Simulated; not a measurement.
**Insertion of a multiple bond into an element–hydrogen or element–carbon bond (the π bond opens)**

Start structure (C3H5BF2, singlet), relaxed at PBE0-D4/def2-TZVP:

B1  (-0.131, -0.644, -1.046)
C2  (1.063, 0.349, -1.120)
F3  (-1.347, -0.316, -1.456)
F4  (0.020, -1.900, -0.652)
C5  (-1.340, -0.231, 1.828)
C6  (-0.511, 0.604, 2.052)
H7  (1.540, 0.260, -2.103)
H8  (1.823, 0.123, -0.372)
H9  (0.736, 1.384, -1.013)
H10  (-2.075, -0.975, 1.623)
H11  (0.223, 1.347, 2.258)
(Å)

The step: CH₃BF₂ ([CH3][B]([F])[F]) + C₂H₂ (C#C) → C₃H₅BF₂ ([CH3][CH][CH][B]([F])[F]); bonds formed: B1–C5, C2–C6; bonds broken: B1–C2. Basis: def2-TZVPP and def2-QZVPP; cores frozen in the correlated methods. Extrapolation: Hartree–Fock as exp(−7.88 √X), correlation as X^−2.97. Energies below are by CCSD(T) at an estimated basis limit (MP2 extrapolated from triple and quadruple zeta, plus CCSD(T) − MP2 in triple zeta).

(1) What are the electronic barrier and the energy of the step, from the start structure to the end structure? (To be estimated.)

T1 diagnostic: at most 0.016. The start structure is not quite a true minimum (one mode of 27i cm⁻¹).

Answers

(1) By the calculation: Barrier 43.02 kcal/mol; step energy -36.59 kcal/mol (downhill); reverse barrier, their difference, 79.62 kcal/mol. Barrier and step energy count from the start structure, the reverse barrier from the end structure.

The saddle point: One imaginary mode of 585i cm⁻¹.
```csv
pair,start (Å),saddle (Å),end (Å)
B1–C5,3.15,1.68,1.54
C2–C6,3.55,2.09,1.49
B1–C2,1.55,1.73,3.19
```

Zero-point energy (harmonic, PBE0-D4): ZPE is 46.37 kcal/mol at the start and 47.54 kcal/mol at the saddle, so the barrier goes from 43.02 to 44.19 kcal/mol.

Labels in which every atom is bracketed show which atoms are joined, not bond orders.

For scale, one of the runs: CCSD(T)/def2-TZVPP, 256 basis functions, launched by `dft run in.yaml --threads 8 --pin off --events-out ev --progress --plain --max-ram 19148MiB`. The run took 78 s on 8 CPU threads of an Intel Xeon Platinum 8259CL (shared host), with 6.5 GiB of host memory at its peak.
